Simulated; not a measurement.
Program: an electronic-structure code. Geometries: PBE0-D4/def2-TZVP. ΔE: electronic, gas phase. CBS: MP2 limit from def2 TZ/QZ plus the TZ coupled-cluster correction, frozen cores. DFT in def2-TZVPP. For Ge outer-core shells are correlated without core-valence functions, which leaves a few kJ/mol of doubt a bond. Scalar relativity is left out up to krypton. Each species was taken in one conformer, which may not be the lowest.

`C[BH][GeH2][F]` → `FB[CH2][GeH3]`  (isomerisation)

```tsv
species	ωB97M-V energy (Eh)
`C[BH][GeH2][F]`	-2243.30274
`FB[CH2][GeH3]`	-2243.34252
```

Task: Work out ΔE.

Result: ΔE = (-2243.34252) − (-2243.30274) = -0.03978 Eh = -104.4 kJ/mol. CCSD(T)/CBS gives -104.4 kJ/mol.

Largest T1 diagnostic among the species: 0.012.

In def2-TZVPP, CCSD(T) changes the Hartree–Fock value by −8.0 kJ/mol (the triples alone add −1.6 kJ/mol) and MP2 changes it by −11.9 kJ/mol. From PBE to PBE0 (25 % exact exchange), in def2-TZVPP and without D4, ΔE moves by −3.6 kJ/mol.

Wall times of runs on species here (10 atoms): PBE0-D4/def2-TZVPP single point (2 runs), 2.4 to 3.7 s each; PBE0-D4/def2-TZVP vibrational analysis, 2.4 min. They ran on 4 threads of Arm Neoverse V1 or virtual AMD Turin. The hosts were shared with other jobs. The program was a development build.
